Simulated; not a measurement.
`CO[Si](O)(F)Cl` + HCl → `CO[Si](F)(Cl)Cl` + H₂O at 298.15 K and 1 bar (ligand exchange at the Si–O bond).

Calculated with an electronic-structure code (gas phase, PBE0-D4/def2-TZVP geometries, no zero-point term in ΔE). CBS: MP2 limit from def2 TZ/QZ plus the TZ coupled-cluster correction, frozen cores. This one scheme is used for every species. One conformer a species, not always the lowest.

| species | CCSD(T)/CBS energy (Eh) | H − E (kJ/mol) | S (J/(mol·K)) |
| --- | --- | --- | --- |
| `CO[Si](O)(F)Cl` | -1039.68048 | 187.8 | 380.9 |
| HCl | -460.38127 | 26.6 | 186.8 |
| `CO[Si](F)(Cl)Cl` | -1423.67729 | 154.3 | 380.7 |
| H₂O | -76.37941 | 66.4 | 188.7 |

H − E and S are ideal-gas, rigid-rotor, harmonic terms from PBE0-D4/def2-TZVP, for one conformer and one mirror image of each species. 1 Eh = 2625.50 kJ/mol, R = 8.31446 J/(mol·K).

**Question.** By hand: ΔE, ΔH, ΔS and ΔG.

**Answer.** ΔE = (-1423.67729) + (-76.37941) − (-1039.68048) − (-460.38127) = 0.00505 Eh = 13.3 kJ/mol. Δ(H − E) = 154.3 + 66.4 − 187.8 − 26.6 = 6.3, so ΔH = 19.6 kJ/mol. ΔS = 380.7 + 188.7 − 380.9 − 186.8 = 1.7 J/(mol·K). ΔG = 19.6 − 298.15 × (1.7)/1000 = 19.1 kJ/mol.

**Question.** By hand: the equilibrium constant, and the temperature at which ΔG would vanish if ΔH and ΔS stayed fixed.

**Answer.** log₁₀ K = −ΔG/(RT ln 10) = -3.3. ΔG = 0 at ΔH/ΔS = 11529 K, far beyond where these terms or the molecules hold.

The number of gas molecules stays the same, so ΔS is small and ΔH decides. A doubt of 5 kJ/mol in ΔE shifts log₁₀ K by 0.9 here. Other conformers and mirror images would add mixing entropy, several J/(mol·K) or more a flexible species. Modes under 60 cm⁻¹, often nearly free rotors, make the harmonic entropy too high. These are equilibria of isolated gas molecules and say nothing of rates. Largest T1 diagnostic: 0.011 (customary marks: 0.02 for closed shells, 0.045 for open ones).

Wall times of runs on species here (2 to 10 atoms): PBE0-D4/def2-TZVP relaxation (4 runs), 0.65 to 38 s each; PBE0-D4/def2-TZVP vibrational analysis (4 runs), 0.8 s to 3.1 min each. They ran on 2 to 4 threads of Arm Neoverse V1 (where recorded). Some hosts were shared with other jobs. The program was a development build.
